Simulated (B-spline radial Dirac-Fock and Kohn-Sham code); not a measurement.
**Es⁷⁸⁺: scattering cross sections and density moments**

System: einsteinium as Es⁷⁸⁺, [Ar] 3d3.

Input file task.json (cfg lists n, l and occupation; rrms is the nuclear radius in fm):

```json
{"items": [{
  "Z": 99,
  "q": 78,
  "cfg": [[1, 0, 2], [2, 0, 2], [2, 1, 6], [3, 0, 2], [3, 1, 6], [3, 2, 3]],
  "A": 252,
  "rrms": 5.8505,
  "do": ["scatter"],
  "s": [0.0, 0.05, 0.1, 0.15, 0.2, 0.25, 0.3, 0.35, 0.4, 0.45, 0.5, 0.6, 0.7, 0.8, 0.9, 1.0, 1.1, 1.2, 1.4, 1.6, 1.8, 2.0, 2.5, 3.0, 3.5, 4.0, 5.0, 6.0],
  "pz": [0, 0.1, 0.14, 0.21, 0.3, 0.44, 0.63, 0.91, 1.3, 1.9, 2.7, 3.9, 5.7, 8.2, 12.0, 17.0, 25.0, 36.0, 52.0, 75.0, 110.0],
  "hv_scatter": [1000, 5000, 10000, 20000, 30000, 50000, 200000, 1000000]
}]}
```

Launch: `python xray_run.py task.json out`

Level of theory: relativistic Hartree-Fock (Dirac-Fock) wave functions, averaged over the configuration; a radial B-spline solver.

| Property | Result |
| --- | --- |
| Sum of ⟨r⟩ | 1.784 bohr |
| Sum of ⟨r²⟩ | 0.2236 bohr² |
| Sum of ⟨1/r⟩ | 654.17 per bohr |
| Langevin diamagnetic susceptibility | -0.177 × 10⁻⁶ cm³/mol |
| Lamb shielding (α²/3)Σ⟨1/r⟩ | 11610 ppm |

Coherent scattering is the Thomson cross section weighted by f₀², without anomalous dispersion; incoherent scattering is Klein-Nishina weighted by S. The Lamb formula is the non-relativistic shielding expression. Electron correlation is left out. A dash stands where the photon energy is too low for the impulse approximation behind that column.

```tsv
hν (keV)	coherent (b)	incoherent (b)	incoherent per electron (b)
1	293.2	–	–
5	289.7	–	–
10	279.0	–	–
20	242.7	–	–
30	198.7	–	–
50	126.6	–	–
200	19.35	6.278	0.299
1000	1.140	4.224	0.201
```

Incoherent scattering overtakes coherent scattering between 200 and 1000 keV.

Values without a named source are computed, but for edge energies of neutral atoms, which are taken from tables.
